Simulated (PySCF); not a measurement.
Calculated molecular-ion clusters (M+•, centroid m/z and relative intensity) of several compounds:

1. 136.0995 (100.0), 137.1024 (9.5), 138.1053 (0.4)
2. 130.0921 (100.0), 131.0934 (11.4), 132.0897 (3.8)
3. 175.9760 (100.0), 176.9761 (23.7), 177.9733 (15.7), 178.9733 (2.6), 179.9705 (0.9)
4. 78.0276 (100.0), 79.0310 (3.3)
5. 164.0503 (100.0), 165.0508 (19.8), 166.0479 (11.8), 167.0483 (1.6), 168.0455 (0.4)

Lines and terms under 0.3 % are left out. Candidates, as SMILES:
A. `CCCN1CCN[SiH2]1`
B. `[SiH3][C@H](OC[SiH2]C)C[SiH3]`
C. `CC1=C(C)N(C2CC2)N=C1`
D. `CC#C[Si@H]1[SiH2][Si@@H](F)[SiH2]1`
E. `FC1(F)CC1`

Q: Match clusters and compounds, and give each formula.

A: 
1 = C, C8H12N2, monoisotopic mass of the neutral 136.1000 u; relative to that species, one 13C gives 8.7 % at +1 and one 15N gives 0.7 % at +1.
2 = A, C5H14N2Si, monoisotopic mass of the neutral 130.0926 u; relative to that species, one 13C gives 5.4 % at +1, one 29Si gives 5.1 % at +1, one 15N gives 0.7 % at +1 and one 30Si gives 3.3 % at +2.
3 = D, C3H9FSi4, monoisotopic mass of the neutral 175.9765 u; relative to that species, one 29Si gives 20.3 % at +1, one 13C gives 3.2 % at +1 and one 30Si gives 13.4 % at +2.
4 = E, C3H4F2, monoisotopic mass of the neutral 78.0281 u; relative to that species, one 13C gives 3.2 % at +1.
5 = B, C4H16OSi3, monoisotopic mass of the neutral 164.0509 u; relative to that species, one 29Si gives 15.2 % at +1, one 13C gives 4.3 % at +1 and one 30Si gives 10.0 % at +2.

Q: What is the mean mass of the whole cluster 2, and how does it compare with the molar mass?

A: 130.263 u over all lines, faint ones too (the ion lacks one electron, 0.0005 u); standard atomic weights give 130.266 g/mol for C5H14N2Si.

Q: Give the exact less the nominal mass of each, in mDa.

A: C5H14N2Si +92.6, C4H16OSi3 +50.9, C8H12N2 +100.0, C3H9FSi4 -23.5, C3H4F2 +28.1 (neutral, monoisotopic).

Abundances used (%; other tables differ somewhat): 12C 98.93, 13C 1.07; 14N 99.632, 15N 0.368; 1H 99.9885, 2H 0.0115; 28Si 92.2297, 29Si 4.6832, 30Si 3.0872; 16O 99.757, 17O 0.038, 18O 0.205.

Isomers would give the same cluster, so the cluster fixes the formula at best.

Run times: 5 timed runs behind this (inputs of 9 to 24 atoms) took 12 s to 2.5 min of wall time each (median 38 s), on one thread of Arm Neoverse N1 or Arm Neoverse V1 (where recorded). Some hosts were shared with other jobs, which can slow a run.
